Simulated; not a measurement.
Cn, 112 electrons, occupied as [Rn] 5f14 6d10 7s2 (a chosen configuration; the ground configuration is not known). Calculated with a radial shooting solver on a logarithmic mesh with Libxc functionals: Dirac Kohn-Sham, PBE, spin-unpolarised, spherical densities, finite nucleus; Fermi nuclear charge, rms radius 6.07 fm (estimated from 0.836 A^(1/3) + 0.57 fm).

Normalised radial functions P(r) = r R(r) (large component), r in bohr:

r           6p3/2
0.001178   0.0042
0.001622   0.0073
0.002233   0.0126
0.0031     0.0217
0.00427    0.0363
0.00588    0.0592
0.008162   0.0937
0.01124    0.1386
0.01548    0.1887
0.02132    0.2250
0.02959    0.2102
0.04075    0.1026
0.05612   -0.0988
0.07791   -0.2872
0.1073    -0.2364
0.1478     0.1215
0.2035     0.4172
0.2825     0.1159
0.389     -0.4972
0.5357    -0.4407
0.7436     0.4375
1.024      1.0601
1.41       0.9098
1.942      0.4336
2.696      0.1155
3.713      0.0170
5.113      0.0011
7.098      0.0000
9.775      0.0000

6p3/2: eigenvalue -52.472 eV, 4 radial nodes at r = 0.0486, 0.135, 0.300, 0.642 bohr, <r> = 1.23 bohr, 90 % of the charge inside 1.76 bohr.

Time and hardware: the calculation behind this needed 0.25 s of wall time on one thread (processor not recorded).
